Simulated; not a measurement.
**Two structures, one formula**

Two relaxed structures of CH$_{3}$BSSi, closed shell (PBE0-D4/def2-TZVP; forces vanish, vibrations not checked).

A:

```xyz
7
angstrom
B -0.7142 0.4165 0.2606
Si 0.1247 -2.5507 0.8390
C -0.0997 -0.9448 0.2143
S 1.1829 -1.5160 -0.9594
H -0.4704 1.2625 -0.5510
H -1.4816 0.6498 1.1520
H 0.4640 -1.9994 -2.0004
```

B:

```
atom    x (Å)    y (Å)    z (Å)
  B1  -0.1293   1.0575  -0.2654
 Si2   1.1173   1.3655   1.0857
  C3   0.7040  -0.0898   0.2160
  S4   0.9363  -1.7528  -0.0684
  H5  -0.9824   1.3695  -1.0270
  H6   2.0998   1.6534   2.1648
  H7   0.0234  -1.9323  -1.0435
```

Basis: def2-TZVPP; cores frozen in the correlated methods. B3LYP uses VWN-RPA correlation.

Problem. Which structure is lower at CCSD(T), and by how much? (To be estimated.)

Solution. The calculation gives: A, by 35.1 kJ/mol (electronic energy, against the other). By their contacts, A is CH₃BSSi ([BH2][C]1[Si][SH]1) and B is CH₃BSSi ([SH][C]1[BH][SiH]1).

All methods give the same order:

```tsv
method	E(B) − E(A) (kJ/mol)
PBE-D4	25.4
r2SCAN-D4	19.4
PBE0-D4	26.5
B3LYP-D4	40.2
wB97M-V	44.9
HF	49.5
MP2	31.0
CCSD	38.0
CCSD(T)	35.1
```

T1 diagnostic: at most 0.016.

Labels in which every atom is bracketed show which atoms are joined, not bond orders.

For scale, one of the runs: CCSD(T)/def2-TZVPP, 188 basis functions, launched by `dft run in.yaml --threads 2 --pin off --events-out ev --progress --plain --max-ram 4352MiB`. Time: 40 s of wall clock on 2 CPU threads of an Arm Neoverse V2; the host was shared. Peak host memory: 1.8 GiB.
